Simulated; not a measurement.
The structure below was handed to an optimiser as a first guess. [TiF(OH)2]+, start shape: T-shaped, trans O/O.

```xyz
6

Ti    -0.3539     0.0000     0.0000
O     -0.3539     0.0000     2.2114
H     -1.2330     0.0000     2.6214
O     -0.3539     0.0000    -2.2114
H      0.5252     0.0000    -2.6214
F      1.7695     0.0000     0.0000
```
Charge +1, spin multiplicity 1.

Problem. Does this structure survive relaxation with PBE0/def2-TZVP, restricted, and what comes out?

Solution. After 12 energy evaluations the energy has fallen by 158.6 kcal/mol and the intended bonds are there, in a shape that is trigonal planar. The end point (Cs): first-order saddle, 96i cm⁻¹. The lowest imaginary mode moves mainly H5, H3. The symmetry of the start probably held the run here.
Followed downhill from there, the structure relaxes by a further 1.08 kcal/mol and now the bonds are those of the previous point, in a shape that is pyramidal, angles summing to 342° (now against before: sorted bond angles differing by up to 11°). The end point (Cs): minimum.

Final geometry:
Bond lengths (Å): Ti1–O2 1.709, Ti1–O4 1.708, Ti1–F6 1.715, O2–H3 0.966, O4–H5 0.966; angles (°): O2–Ti1–O4 115.3, O2–Ti1–F6 113.1, O4–Ti1–F6 113.4, Ti1–O2–H3 164.0, Ti1–O4–H5 166.6.

Bonds are judged by distance (1.2 times the sum of covalent radii, 1.32 for bridging hydrogen, 1.5 where pieces are held stiffly; atoms across a flat four-ring of two O, N, S or halogen bridges, and doubly bridged s-block atoms, are not joined).

The first relaxation and Hessian took roughly 4 core-minutes.
